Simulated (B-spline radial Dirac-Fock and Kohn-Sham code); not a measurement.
**Compton profile of Cm⁶⁰⁺**

System: curium as Cm⁶⁰⁺, configuration 1s2 2s2 2p6 3s2 3p6 3d10 4s2 4p6.

Input file task.json (cfg lists n, l and occupation; rrms is the nuclear radius in fm):

```json
{"items": [{
  "Z": 96,
  "q": 60,
  "cfg": [[1, 0, 2], [2, 0, 2], [2, 1, 6], [3, 0, 2], [3, 1, 6], [3, 2, 10], [4, 0, 2], [4, 1, 6]],
  "A": 247,
  "rrms": 5.8153,
  "do": ["scatter"],
  "s": [0.0, 0.05, 0.1, 0.15, 0.2, 0.25, 0.3, 0.35, 0.4, 0.45, 0.5, 0.6, 0.7, 0.8, 0.9, 1.0, 1.1, 1.2, 1.4, 1.6, 1.8, 2.0, 2.5, 3.0, 3.5, 4.0, 5.0, 6.0],
  "pz": [0, 0.1, 0.15, 0.21, 0.31, 0.46, 0.68, 0.99, 1.5, 2.1, 3.1, 4.6, 6.7, 9.8, 14.0, 21.0, 31.0, 45.0, 66.0, 97.0, 140.0],
  "hv_scatter": [8047.8, 10000, 17479.3, 20000, 30000, 50000, 100000, 500000]
}]}
```

Command: `python xray_run.py task.json out`

Calculated with a B-spline atomic structure program, using the impulse approximation on configuration-average Dirac-Fock orbitals. pz is in atomic units of momentum; subshell profiles are per electron, for a selection of subshells; open shells are spread over both j values by their weights.

| pz | J total | J 2p1/2 | J 4s1/2 | J 4p1/2 | J 4p3/2 |
| --- | --- | --- | --- | --- | --- |
| 3.1 | 1.128 | 0.0119 | 0.0573 | 0.0555 | 0.0588 |
| 4.6 | 1.009 | 0.0119 | 0.0340 | 0.0485 | 0.0492 |
| 6.7 | 0.8209 | 0.0119 | 0.0159 | 0.0320 | 0.0292 |
| 9.8 | 0.6145 | 0.0118 | 0.0124 | 0.0115 | 0.00960 |
| 14 | 0.4563 | 0.0115 | 0.00797 | 0.00557 | 0.00662 |
| 21 | 0.2520 | 0.0103 | 0.00154 | 0.00348 | 0.00267 |
| 31 | 0.1127 | 0.00764 | 0.00112 | 0.000502 | 0.000509 |
| 45 | 0.04640 | 0.00414 | 0.000204 | 0.000330 | 0.000395 |
| 66 | 0.01670 | 0.00143 | 4.31e-05 | 0.000159 | 0.000112 |
| 97 | 0.005777 | 0.000337 | 3.36e-05 | 3.77e-05 | 1.58e-05 |
| 140 | 0.001959 | 6.98e-05 | 1.39e-05 | 7.42e-06 | 1.81e-06 |

**Question.** What is the peak value J(0), and which subshell contributes most to it?

**Answer.** J(0) = 1.232. The 4p3/2 subshell gives the largest part, 20 %.

Mean momentum ⟨p⟩ by subshell (a.u.): 1s1/2 121, 2s1/2 43.1, 2p1/2 55.6, 2p3/2 43.5, 3s1/2 21.6, 3p1/2 25.6, 3p3/2 22.1, 3d3/2 26.4, 3d5/2 25.4, 4s1/2 13.2, 4p1/2 14.8, 4p3/2 13.5.
